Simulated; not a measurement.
Nudged elastic band run: BrH₇W

input.yaml

```yaml
crystal:
  periodic: [false, false, false]
  atoms:
    - { symbol: W, position_ang: [-0.584187, -0.59462, 0.289147] }
    - { symbol: H, position_ang: [0.047191, 0.037924, 1.734525] }
    - { symbol: H, position_ang: [0.998166, -0.207576, 0.103464] }
    - { symbol: H, position_ang: [-0.199179, 0.987957, 0.100712] }
    - { symbol: H, position_ang: [-1.786751, 0.26436, -0.538765] }
    - { symbol: H, position_ang: [0.276083, -1.797122, -0.537459] }
    - { symbol: H, position_ang: [-0.056867, -0.069444, -1.169769] }
    - { symbol: Br, position_ang: [2.409168, 2.527313, 1.91318] }
    - { symbol: H, position_ang: [1.478874, 1.541409, 1.488965] }
basis:
  gaussian: { orbitals: def2-SVP }
hamiltonian:
  xc: { name: BHLYP }
  dispersion: d4
neb:
  order_check: false
  images: 5
  f_tol: 0.05
  max_iterations: 51
  final_atoms:
    - { symbol: W, position_ang: [0.59598764, 0.61783822, 0.32420048] }
    - { symbol: H, position_ang: [-0.61466642, -0.62639646, 0.97236198] }
    - { symbol: H, position_ang: [1.48069172, -0.53668223, 1.17378829] }
    - { symbol: H, position_ang: [-0.58145431, 1.46481642, 1.18085022] }
    - { symbol: H, position_ang: [-0.98651564, 0.4357792, -0.21364918] }
    - { symbol: H, position_ang: [0.46339485, -0.96689225, -0.22025861] }
    - { symbol: H, position_ang: [0.25521969, 0.27304494, -1.26292506] }
    - { symbol: Br, position_ang: [2.24458871, 2.31899521, -0.24723346] }
    - { symbol: H, position_ang: [-0.27474825, -0.29030205, 1.67686533] }
  initial_path:
    images:
      - { positions_ang: [[-0.584187, -0.59462, 0.289147], [0.047191, 0.037924, 1.734525], [0.998166, -0.207576, 0.103464], [-0.199179, 0.987957, 0.100712], [-1.786751, 0.26436, -0.538765], [0.276083, -1.797122, -0.537459], [-0.056867, -0.069444, -1.169769], [2.409168, 2.527313, 1.91318], [1.478874, 1.541409, 1.488965]] }
      - { positions_ang: [[-0.38806589, -0.39565705, 0.1911218], [0.02586295, 0.0213041, 1.84465548], [1.24013963, -0.13699107, 0.07314561], [-0.13207037, 1.23271377, 0.06942609], [-1.76307874, 0.17635964, -0.36663201], [0.18612393, -1.77064453, -0.36387648], [-0.03071125, -0.04160544, -1.35477928], [2.23234271, 2.33917718, 1.58631495], [1.21195502, 1.2655444, 1.70462384]] }
      - { positions_ang: [[-0.19194477, -0.1966941, 0.0930966], [0.00453491, 0.0046842, 1.95478597], [1.48211326, -0.06640614, 0.04282722], [-0.06496174, 1.47747053, 0.03814017], [-1.73940647, 0.08835928, -0.19449901], [0.09616486, -1.74416706, -0.19029397], [-0.0045555, -0.01376689, -1.53978956], [2.05551743, 2.15104137, 1.25944991], [0.94503604, 0.98967981, 1.92028267]] }
      - { positions_ang: [[0.00417634, 0.00226885, -0.0049286], [-0.01679314, -0.0119357, 2.06491645], [1.72408689, 0.00417879, 0.01250882], [0.00214689, 1.7222273, 0.00685426], [-1.71573421, 0.00035892, -0.02236602], [0.00620579, -1.71768959, -0.01671145], [0.02160025, 0.01407167, -1.72479984], [1.87869214, 1.96290555, 0.93258486], [0.67811705, 0.71381521, 2.13594151]] }
      - { positions_ang: [[0.20144677, 0.20745864, 0.1047811], [-0.21608423, -0.21675595, 1.70073163], [1.64295517, -0.17610822, 0.39960198], [-0.19238684, 1.63642367, 0.39818624], [-1.47266135, 0.14549901, -0.08612707], [0.15860214, -1.46742381, -0.0845605], [0.0994734, 0.10039609, -1.57084158], [2.00065766, 2.08160211, 0.53931209], [0.36049528, 0.37910946, 1.98291612]] }
      - { positions_ang: [[0.3987172, 0.41264843, 0.21449079], [-0.41537533, -0.42157621, 1.33654681], [1.56182344, -0.35639523, 0.78669514], [-0.38692057, 1.55062005, 0.78951823], [-1.22958849, 0.2906391, -0.14988812], [0.3109985, -1.21715803, -0.15240956], [0.17734655, 0.18672051, -1.41688332], [2.12262319, 2.20029866, 0.14603931], [0.04287351, 0.04440371, 1.82989072]] }
      - { positions_ang: [[0.59598764, 0.61783822, 0.32420048], [-0.61466642, -0.62639646, 0.97236198], [1.48069172, -0.53668223, 1.17378829], [-0.58145431, 1.46481642, 1.18085022], [-0.98651564, 0.4357792, -0.21364918], [0.46339485, -0.96689225, -0.22025861], [0.25521969, 0.27304494, -1.26292506], [2.24458871, 2.31899521, -0.24723346], [-0.27474825, -0.29030205, 1.67686533]] }
```

Run as:

```bash
$ dft run input.yaml --threads 2 --pin off --max-ram 3072MiB --backend cpu --events-out ev --progress --plain --runs-dir out
```

Output, in part (warnings, iteration lines):

```
NEB end point (image 0): max|allowed force component| = 1.875e-2 eV/Å (the criterion of neb.relax_end_points is 1.000e-2)
NEB end point (image 6): max|allowed force component| = 6.903e-3 eV/Å (the criterion of neb.relax_end_points is 1.000e-2)
NEB iter   1: max|band force component| = 1.310e1 eV/Å  barrier→ = 5.3333 eV  barrier← = 7.8881 eV  Δτ_max = 0.2000 Å  (319 SCF iters)
NEB iter   2: max|band force component| = 4.687e0 eV/Å  barrier→ = 3.2781 eV  barrier← = 5.8328 eV  Δτ_max = 0.1919 Å  (229 SCF iters)
NEB iter   3: max|band force component| = 3.979e0 eV/Å  barrier→ = 2.0638 eV  barrier← = 4.6186 eV  Δτ_max = 0.1965 Å  (205 SCF iters)
NEB iter   4: max|band force component| = 2.761e0 eV/Å  barrier→ = 1.2343 eV  barrier← = 3.7891 eV  Δτ_max = 0.2000 Å  (197 SCF iters)
NEB iter   5: max|band force component| = 1.752e0 eV/Å  barrier→ = 0.5746 eV  barrier← = 3.1294 eV  Δτ_max = 0.2000 Å  (195 SCF iters)
NEB iter   6: max|band force component| = 1.752e0 eV/Å  barrier→ = 0.8321 eV  barrier← = 3.3869 eV  Δτ_max = 0.1025 Å  (199 SCF iters)
NEB iter   7: max|band force component| = 1.123e0 eV/Å  barrier→ = 0.8787 eV  barrier← = 3.4335 eV  Δτ_max = 0.1023 Å  (193 SCF iters)
NEB iter   8: max|band force component| = 7.381e-1 eV/Å  barrier→ = 0.9209 eV  barrier← = 3.4756 eV  Δτ_max = 0.1010 Å  (192 SCF iters)
NEB iter   9: max|band force component| = 8.700e-1 eV/Å  barrier→ = 0.9537 eV  barrier← = 3.5085 eV  Δτ_max = 0.0500 Å  (189 SCF iters)
NEB iter  10: max|band force component| = 5.509e-1 eV/Å  barrier→ = 0.9542 eV  barrier← = 3.5089 eV  Δτ_max = 0.0252 Å  (187 SCF iters)
NEB iter  11: max|band force component| = 5.201e-1 eV/Å  barrier→ = 0.9598 eV  barrier← = 3.5145 eV  Δτ_max = 0.0252 Å  (194 SCF iters)
NEB iter  12: max|band force component| = 5.407e-1 eV/Å  barrier→ = 0.9665 eV  barrier← = 3.5213 eV  CI = image 1  Δτ_max = 0.0507 Å  (192 SCF iters)
NEB iter  13: max|band force component| = 6.096e-1 eV/Å  barrier→ = 0.9659 eV  barrier← = 3.5206 eV  CI = image 1  Δτ_max = 0.1038 Å  (189 SCF iters)
NEB iter  14: max|band force component| = 6.799e-1 eV/Å  barrier→ = 0.9726 eV  barrier← = 3.5274 eV  CI = image 1  Δτ_max = 0.0511 Å  (188 SCF iters)
NEB iter  15: max|band force component| = 6.998e-1 eV/Å  barrier→ = 0.9540 eV  barrier← = 3.5088 eV  CI = image 1  Δτ_max = 0.0499 Å  (184 SCF iters)
NEB iter  16: max|band force component| = 6.548e-1 eV/Å  barrier→ = 0.9287 eV  barrier← = 3.4835 eV  CI = image 1  Δτ_max = 0.1021 Å  (182 SCF iters)
NEB iter  17: max|band force component| = 5.342e-1 eV/Å  barrier→ = 0.8864 eV  barrier← = 3.4412 eV  CI = image 1  Δτ_max = 0.1016 Å  (182 SCF iters)
NEB iter  18: max|band force component| = 5.233e-1 eV/Å  barrier→ = 0.8529 eV  barrier← = 3.4077 eV  CI = image 1  Δτ_max = 0.1001 Å  (182 SCF iters)
NEB iter  19: max|band force component| = 4.721e-1 eV/Å  barrier→ = 0.8132 eV  barrier← = 3.3680 eV  CI = image 1  Δτ_max = 0.0997 Å  (182 SCF iters)
NEB iter  20: max|band force component| = 5.066e-1 eV/Å  barrier→ = 0.7407 eV  barrier← = 3.2955 eV  CI = image 1  Δτ_max = 0.1014 Å  (182 SCF iters)
NEB iter  21: max|band force component| = 5.666e-1 eV/Å  barrier→ = 0.6522 eV  barrier← = 3.2070 eV  CI = image 1  Δτ_max = 0.1002 Å  (185 SCF iters)
NEB iter  22: max|band force component| = 7.959e-1 eV/Å  barrier→ = 0.6564 eV  barrier← = 3.2111 eV  CI = image 1  Δτ_max = 0.1003 Å  (190 SCF iters)
NEB iter  23: max|band force component| = 1.326e0 eV/Å  barrier→ = 0.6182 eV  barrier← = 3.1729 eV  CI = image 1  Δτ_max = 0.2000 Å  (197 SCF iters)
NEB iter  24: max|band force component| = 1.412e0 eV/Å  barrier→ = 0.3664 eV  barrier← = 2.9212 eV  CI = image 1  Δτ_max = 0.2000 Å  (212 SCF iters)
NEB iter  25: max|band force component| = 2.189e0 eV/Å  barrier→ = 0.0900 eV  barrier← = 2.6448 eV  CI = image 1  Δτ_max = 0.1009 Å  (191 SCF iters)
NEB iter  26: max|band force component| = 1.411e0 eV/Å  barrier→ = -0.0418 eV  barrier← = 2.5130 eV  CI = image 1  Δτ_max = 0.1014 Å  (187 SCF iters)
NEB iter  27: max|band force component| = 1.060e0 eV/Å  barrier→ = -0.2099 eV  barrier← = 2.3449 eV  CI = image 1  Δτ_max = 0.2000 Å  (187 SCF iters)
NEB iter  28: max|band force component| = 1.081e0 eV/Å  barrier→ = -0.4130 eV  barrier← = 2.1418 eV  CI = image 1  Δτ_max = 0.2000 Å  (193 SCF iters)
NEB iter  29: max|band force component| = 1.478e0 eV/Å  barrier→ = -0.3915 eV  barrier← = 2.1633 eV  CI = image 1  Δτ_max = 0.1006 Å  (191 SCF iters)
NEB iter  30: max|band force component| = 1.583e0 eV/Å  barrier→ = -0.3280 eV  barrier← = 2.2268 eV  CI = image 1  Δτ_max = 0.0505 Å  (188 SCF iters)
NEB iter  31: max|band force component| = 1.386e0 eV/Å  barrier→ = -0.3228 eV  barrier← = 2.2319 eV  CI = image 1  Δτ_max = 0.0502 Å  (189 SCF iters)
NEB iter  32: max|band force component| = 1.387e0 eV/Å  barrier→ = -0.3189 eV  barrier← = 2.2359 eV  CI = image 1  Δτ_max = 0.1005 Å  (190 SCF iters)
NEB iter  33: max|band force component| = 1.468e0 eV/Å  barrier→ = -0.3165 eV  barrier← = 2.2383 eV  CI = image 1  Δτ_max = 0.1009 Å  (191 SCF iters)
NEB iter  34: max|band force component| = 1.553e0 eV/Å  barrier→ = -0.3012 eV  barrier← = 2.2536 eV  CI = image 1  Δτ_max = 0.2000 Å  (184 SCF iters)
NEB iter  35: max|band force component| = 1.773e0 eV/Å  barrier→ = -0.2683 eV  barrier← = 2.2864 eV  CI = image 1  Δτ_max = 0.1976 Å  (193 SCF iters)
NEB iter  36: max|band force component| = 2.158e0 eV/Å  barrier→ = -0.1964 eV  barrier← = 2.3583 eV  CI = image 1  Δτ_max = 0.1999 Å  (192 SCF iters)
NEB iter  37: max|band force component| = 2.449e0 eV/Å  barrier→ = -0.1097 eV  barrier← = 2.4451 eV  CI = image 1  Δτ_max = 0.2000 Å  (191 SCF iters)
NEB iter  38: max|band force component| = 2.920e0 eV/Å  barrier→ = 0.1641 eV  barrier← = 2.7189 eV  CI = image 1  Δτ_max = 0.2000 Å  (191 SCF iters)
NEB iter  39: max|band force component| = 2.785e0 eV/Å  barrier→ = 0.2543 eV  barrier← = 2.8090 eV  CI = image 1  Δτ_max = 0.1984 Å  (196 SCF iters)
NEB iter  40: max|band force component| = 1.597e0 eV/Å  barrier→ = 0.2281 eV  barrier← = 2.7829 eV  CI = image 1  Δτ_max = 0.2000 Å  (198 SCF iters)
NEB iter  41: max|band force component| = 1.507e0 eV/Å  barrier→ = 0.2118 eV  barrier← = 2.7665 eV  CI = image 1  Δτ_max = 0.2000 Å  (195 SCF iters)
NEB iter  42: max|band force component| = 1.161e0 eV/Å  barrier→ = 0.3776 eV  barrier← = 2.9324 eV  CI = image 1  Δτ_max = 0.2000 Å  (193 SCF iters)
NEB iter  43: max|band force component| = 1.121e0 eV/Å  barrier→ = 0.2493 eV  barrier← = 2.8041 eV  CI = image 1  Δτ_max = 0.1007 Å  (187 SCF iters)
NEB iter  44: max|band force component| = 9.394e-1 eV/Å  barrier→ = 0.1590 eV  barrier← = 2.7138 eV  CI = image 1  Δτ_max = 0.1014 Å  (186 SCF iters)
NEB iter  45: max|band force component| = 9.751e-1 eV/Å  barrier→ = 0.1066 eV  barrier← = 2.6613 eV  CI = image 1  Δτ_max = 0.1005 Å  (186 SCF iters)
NEB iter  46: max|band force component| = 1.004e0 eV/Å  barrier→ = 0.0600 eV  barrier← = 2.6147 eV  CI = image 1  Δτ_max = 0.2000 Å  (197 SCF iters)
NEB iter  47: max|band force component| = 1.127e0 eV/Å  barrier→ = -0.0071 eV  barrier← = 2.5477 eV  CI = image 1  Δτ_max = 0.2000 Å  (191 SCF iters)
NEB iter  48: max|band force component| = 1.363e0 eV/Å  barrier→ = 0.1028 eV  barrier← = 2.6575 eV  CI = image 1  Δτ_max = 0.2000 Å  (193 SCF iters)
NEB iter  49: max|band force component| = 1.942e0 eV/Å  barrier→ = 0.2452 eV  barrier← = 2.7999 eV  CI = image 1  Δτ_max = 0.0999 Å  (187 SCF iters)
NEB iter  50: max|band force component| = 2.112e0 eV/Å  barrier→ = 0.2962 eV  barrier← = 2.8510 eV  CI = image 1  Δτ_max = 0.1994 Å  (195 SCF iters)
NEB iter  51: max|band force component| = 2.241e0 eV/Å  barrier→ = 0.3264 eV  barrier← = 2.8812 eV  CI = image 1  Δτ_max = 0.2000 Å  (184 SCF iters)
Error: NEB band did not converge after 51 iterations: max|band force component| = 2.24e0 eV/Å (threshold 5.0e-2); raise `neb.max_iterations` in a new run, which can start from the last band evaluated (`neb.initial_path`, with `crystal.atoms` and `neb.final_atoms` set to its first and last images), …
```

It did not converge within its limit. The band didn't meet its force threshold, so its energies are provisional: the largest band force was still 2.24 eV/Å, and over the last iterations the top moved between 0.25 and 0.33 eV. Neighbouring images lie up to 5.2 Å apart, so the band is torn or far too coarse. The orbitals stay closed-shell, which can raise the energy where a bond breaks towards radicals; this wasn't checked here.

Final band (atoms are numbered from 1 in the order of the input):

```
image  path coordinate (Å)  energy (kJ/mol)  Br8–H9 (Å)  W1–Br8 (Å)  W1–H9 (Å)
    0                 0.00              0.0        1.42        4.62       3.20
    1                 5.20             31.5        1.34        2.91       3.11
    2                 8.37           -178.6        2.68        2.45       2.19
    3                11.54           -194.0        3.66        2.46       1.76
    4                14.71           -207.0        4.42        2.39       4.29
    5                17.89           -127.8        3.61        2.48       3.48
    6                21.07           -246.5        4.11        2.44       1.85
```

Run time: 18 min on 2 threads of Intel(R) Xeon(R) Platinum 8259CL CPU @ 2.50GHz (Skylake/Cascade Lake), with other jobs on the host, peak memory 0.27 GiB.
